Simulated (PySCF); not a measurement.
**Working out the ionisation energy of Tm**

Tm [Xe] 4f13 6s2 (2F) → Tm⁺ [Xe] 4f13 6s1 (3F). Computed with PySCF 2.14 in ANO-RCC-VTZP, with the spin-free X2C one-electron Hamiltonian (Gaussian nucleus). Frozen: [Kr] 4d10. Energies in hartree (1 hartree = 27.21139 eV):

```tsv
part	Tm (lower)	Tm⁺ (upper)
UHF	-13561.765609	-13561.579141
CCSD correlation	-1.104787	-1.072934
(T)	-0.053605	-0.049750
```

What does Hartree-Fock give?

(-13561.579141) − (-13561.765609) = 0.186468 hartree = 5.074 eV.

What do CCSD and CCSD(T) give?

The CCSD correlation energies differ by 0.031853 hartree = 0.867 eV and the triples by 0.003855 hartree = 0.105 eV, so CCSD gives 5.941 eV and CCSD(T) 6.046 eV.

A first-order spin-orbit estimate adds 0.000 eV to CCSD(T) (valence), giving 6.046 eV against 6.184 eV (measured; NIST Atomic Spectra Database, ionization energies).

What remains against the reference includes basis incompleteness, the frozen core and higher excitations.

Of two of the runs behind this (PySCF), the shorter needed 98 s of wall time and the longer 1.9 min, on 2 threads of Arm Neoverse V1. The hosts were shared with other jobs, which can slow a run. Work shared with other runs, such as the integrals, isn't counted.
